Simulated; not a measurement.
# Nudged elastic band run: Si$_{16}$F, charge -1

The input (input.yaml):

```yaml
crystal:
  lattice:
    - [0.0, 5.43, 5.43]
    - [5.43, 0.0, 5.43]
    - [5.43, 5.43, 0.0]
  atoms:
    - { symbol: Si, position: [-0.00016748, 0.00010739, -0.00010224] }
    - { symbol: Si, position: [0.1245173, 0.1252771, 0.12459015] }
    - { symbol: Si, position: [-0.00122987, -0.00036384, 0.5005517] }
    - { symbol: Si, position: [0.12440812, 0.12517059, 0.62537269] }
    - { symbol: Si, position: [-0.00125303, 0.50125393, -0.00118045] }
    - { symbol: Si, position: [0.12458113, 0.62554545, 0.12465398] }
    - { symbol: Si, position: [-0.00123862, 0.50116931, 0.50060437] }
    - { symbol: Si, position: [0.12128854, 0.62656204, 0.62575667] }
    - { symbol: Si, position: [0.50047907, -0.0003635, -0.0011567] }
    - { symbol: Si, position: [0.62530808, 0.12516791, 0.1244782] }
    - { symbol: Si, position: [0.50039535, -0.00035029, 0.5004672] }
    - { symbol: Si, position: [0.62568371, 0.12217839, 0.6257546] }
    - { symbol: Si, position: [0.50053172, 0.50116845, -0.00116549] }
    - { symbol: Si, position: [0.62568636, 0.62656236, 0.12135803] }
    - { symbol: Si, position: [0.49958513, 0.50047117, 0.49965291] }
    - { symbol: Si, position: [0.62568684, 0.62655524, 0.62575783] }
    - { symbol: F, position: [0.24946724, 0.25064322, 0.24954045] }
total_charge: -1
basis:
  ecutwfc: 420.0
kpoints:
  mp_grid: { grid: [2, 2, 2] }
hamiltonian:
  xc: pbesol
scf:
  occupations: { method: gaussian, width: 0.02 }
  lower_state_search: "off"
neb:
  images: 5
  f_tol: 0.05
  initial_path: idpp
  max_iterations: 24
  optimiser: fire
  final_atoms:
    - { symbol: Si, position: [-0.00160139, 0.00338347, -8.228e-05] }
    - { symbol: Si, position: [0.12455105, 0.12582077, 0.12439321] }
    - { symbol: Si, position: [0.00061549, -0.00026998, 0.50022302] }
    - { symbol: Si, position: [0.1234367, 0.12608684, 0.62702073] }
    - { symbol: Si, position: [-0.00157625, 0.49895291, -5.053e-05] }
    - { symbol: Si, position: [0.1244943, 0.62503299, 0.12607683] }
    - { symbol: Si, position: [-0.00166185, 0.49886541, 0.5045568] }
    - { symbol: Si, position: [0.12389532, 0.6238091, 0.62691039] }
    - { symbol: Si, position: [0.50082932, 0.00107422, -0.00268846] }
    - { symbol: Si, position: [0.62534603, 0.12583991, 0.12431744] }
    - { symbol: Si, position: [0.49937795, -0.00036969, 0.50012285] }
    - { symbol: Si, position: [0.62594567, 0.12483368, 0.62305728] }
    - { symbol: Si, position: [0.50278324, 0.49894945, -5.476e-05] }
    - { symbol: Si, position: [0.62522832, 0.62484939, 0.12478573] }
    - { symbol: Si, position: [0.49999015, 0.49932985, 0.50073576] }
    - { symbol: Si, position: [0.62549641, 0.62373471, 0.62692861] }
    - { symbol: F, position: [0.37321087, -0.12478973, 0.37874441] }
  order_check: false
```

Launched with:

```bash
$ dft run input.yaml --threads 1 --pin off --max-ram 3072MiB --backend cpu --events-out ev --progress --plain --runs-dir out
```

Output, in part (warnings, iteration lines):

```
NEB end point (image 0): max|allowed force component| = 1.888e-3 eV/Å (the criterion of neb.relax_end_points is 1.000e-2)
NEB end point (image 6): max|allowed force component| = 2.777e-2 eV/Å (the criterion of neb.relax_end_points is 1.000e-2)
NEB iter   1: max|band force component| = 9.773e-1 eV/Å  barrier→ = 0.9128 eV  barrier← = 0.9122 eV  Δτ_max = 0.0143 Å  (57 SCF iters)
NEB iter   2: max|band force component| = 7.427e-1 eV/Å  barrier→ = 0.8521 eV  barrier← = 0.8515 eV  Δτ_max = 0.0251 Å  (30 SCF iters)
NEB iter   3: max|band force component| = 3.534e-1 eV/Å  barrier→ = 0.7789 eV  barrier← = 0.7783 eV  CI = image 3  Δτ_max = 0.0292 Å  (33 SCF iters)
NEB iter   4: max|band force component| = 3.382e-1 eV/Å  barrier→ = 0.7502 eV  barrier← = 0.7496 eV  CI = image 3  Δτ_max = 0.0015 Å  (33 SCF iters)
NEB iter   5: max|band force component| = 3.334e-1 eV/Å  barrier→ = 0.7487 eV  barrier← = 0.7481 eV  CI = image 3  Δτ_max = 0.0031 Å  (23 SCF iters)
NEB iter   6: max|band force component| = 3.237e-1 eV/Å  barrier→ = 0.7460 eV  barrier← = 0.7454 eV  CI = image 3  Δτ_max = 0.0046 Å  (25 SCF iters)
NEB iter   7: max|band force component| = 3.096e-1 eV/Å  barrier→ = 0.7426 eV  barrier← = 0.7419 eV  CI = image 3  Δτ_max = 0.0061 Å  (25 SCF iters)
NEB iter   8: max|band force component| = 2.913e-1 eV/Å  barrier→ = 0.7390 eV  barrier← = 0.7383 eV  CI = image 3  Δτ_max = 0.0075 Å  (28 SCF iters)
NEB iter   9: max|band force component| = 2.697e-1 eV/Å  barrier→ = 0.7356 eV  barrier← = 0.7349 eV  CI = image 3  Δτ_max = 0.0089 Å  (28 SCF iters)
NEB iter  10: max|band force component| = 2.452e-1 eV/Å  barrier→ = 0.7326 eV  barrier← = 0.7319 eV  CI = image 3  Δτ_max = 0.0113 Å  (30 SCF iters)
NEB iter  11: max|band force component| = 2.153e-1 eV/Å  barrier→ = 0.7295 eV  barrier← = 0.7289 eV  CI = image 3  Δτ_max = 0.0137 Å  (29 SCF iters)
NEB iter  12: max|band force component| = 1.806e-1 eV/Å  barrier→ = 0.7261 eV  barrier← = 0.7255 eV  CI = image 3  Δτ_max = 0.0160 Å  (29 SCF iters)
NEB iter  13: max|band force component| = 1.434e-1 eV/Å  barrier→ = 0.7223 eV  barrier← = 0.7217 eV  CI = image 3  Δτ_max = 0.0183 Å  (30 SCF iters)
NEB iter  14: max|band force component| = 1.093e-1 eV/Å  barrier→ = 0.7185 eV  barrier← = 0.7178 eV  CI = image 3  Δτ_max = 0.0204 Å  (30 SCF iters)
NEB iter  15: max|band force component| = 6.837e-2 eV/Å  barrier→ = 0.7160 eV  barrier← = 0.7154 eV  CI = image 3  Δτ_max = 0.0221 Å  (30 SCF iters)
NEB iter  16: max|band force component| = 9.610e-2 eV/Å  barrier→ = 0.7160 eV  barrier← = 0.7154 eV  CI = image 3  Δτ_max = 0.0003 Å  (33 SCF iters)
NEB iter  17: max|band force component| = 9.162e-2 eV/Å  barrier→ = 0.7159 eV  barrier← = 0.7153 eV  CI = image 3  Δτ_max = 0.0005 Å  (15 SCF iters)
NEB iter  18: max|band force component| = 8.284e-2 eV/Å  barrier→ = 0.7158 eV  barrier← = 0.7151 eV  CI = image 3  Δτ_max = 0.0008 Å  (19 SCF iters)
NEB iter  19: max|band force component| = 7.045e-2 eV/Å  barrier→ = 0.7156 eV  barrier← = 0.7150 eV  CI = image 3  Δτ_max = 0.0010 Å  (19 SCF iters)
NEB iter  20: max|band force component| = 5.524e-2 eV/Å  barrier→ = 0.7155 eV  barrier← = 0.7148 eV  CI = image 3  Δτ_max = 0.0011 Å  (19 SCF iters)
NEB iter  21: max|band force component| = 3.837e-2 eV/Å  barrier→ = 0.7154 eV  barrier← = 0.7147 eV  CI = image 3  Δτ_max = 0.0000 Å  (20 SCF iters)
```

It converged. The order of the stationary point at the top wasn't checked. Limits of this set-up: coarse k mesh, charged cell in a uniform background, uncorrected.

Final band:

| image | path coordinate (Å) | energy (eV) |
| --- | --- | --- |
| 0 | 0.00 | 0.00 |
| 1 | 0.39 | 0.15 |
| 2 | 0.78 | 0.50 |
| 3 | 1.16 | 0.72 |
| 4 | 1.55 | 0.50 |
| 5 | 1.94 | 0.15 |
| 6 | 2.33 | 0.00 |

Run time: 26 min on 1 thread of Intel(R) Xeon(R) Processor @ 2.50GHz (Skylake/Cascade Lake) (shared host), peak memory 0.85 GiB.
